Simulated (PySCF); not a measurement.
Isomers C4H10ClPSi2:

A. SMILES P[Si@@H]1CC(Cl)=CC[SiH2]1
B. `C=C/C(=C/[SiH3])[Si@H](P)Cl`
C. `C[C@@H](Cl)[Si@@H](P)C#C[SiH3]`

Spectrum 1. ¹H NMR (400 MHz, computed): δ 6.00 (m, 1H), 4.24 (m, 1H), 3.89 (m, 1H), 3.75 (m, 1H), 2.35 (m, 1H), 2.15 (m, 1H), 1.72 (m, 1H), 1.25 (m, 1H), 1.05 (m, 2H). ¹³C{¹H} NMR (computed): δ 143.0 (C), 129.3 (CH), 25.2 (CH2), 12.6 (CH2).

Spectrum 2. ¹H NMR (400 MHz, computed): δ 5.13 (m, 1H), 4.22 (s, 3H), 3.69 (m, 1H), 1.73 (d, 3H), 1.28 (m, 2H). ¹³C{¹H} NMR (computed): δ 118.1 (C), 116.6 (C), 47.8 (CH), 22.8 (CH3).

Spectrum 3. ¹H NMR (400 MHz, computed): δ 7.13 (m, 1H), 6.66 (m, 1H), 6.35 (m, 1H), 5.46 (m, 1H), 5.15 (m, 1H), 4.47 (d, 3H), 1.47 (m, 2H). ¹³C{¹H} NMR (computed): δ 164.8 (C), 153.6 (CH), 152.5 (CH), 123.0 (CH2).

[PySCF 2.14.0 with density-fitted response routines: coordinates at the GFN2-xTB level; GIAO PBE0/pcSseg-1 shieldings; no relativistic terms; one averaged value for each set of equivalent atoms; isolated molecule; one computed conformer]

Chemical shifts δ = σref − σ; ¹H (31.72 ppm) and ¹³C (186.93 ppm) vs TMS, all at this level. Splittings of carbon signals by F and P are missing where no couplings were computed. Where no couplings were computed, multiplicities follow the n + 1 count of equivalent neighbours, and m marks all less simple cases (inequivalent or close neighbours, rings, F or P nearby). Shifts are as computed. Against solution values, carbons near 30 ppm lie about +3 ppm off and those near 130 ppm about +5 ppm; carbons on Cl a further +6 ppm. Of 1309 compounds with measured shifts, 239 miss one by over three times the rms of a fit or turn the order of signals round; such compounds aren't used in these exercises. Carbons bonded to Cl come out too deshielded.

Q: Which spectrum belongs to which compound?

A: 1–A, 2–C, 3–B.

- Spectrum 1 (A): 4 ¹³C signals; δC 143.0 is a fully substituted alkene carbon; δC 129.3 is an alkene CH.
- Spectrum 2 (C): 4 ¹³C signals; δC 47.8 is an sp3 CH bonded to Cl and Si; δC 22.8 is a methyl carbon.
- Spectrum 3 (B): 4 ¹³C signals; δC 164.8 is a fully substituted alkene carbon; δC 153.6 is an alkene CH.

Timing: 3 timed runs behind this (PBE0/pcSseg-1 NMR shielding; inputs of 18 atoms) took 47 to 49 s of wall time each, on one thread of Arm Neoverse V1. The hosts were shared with other jobs.
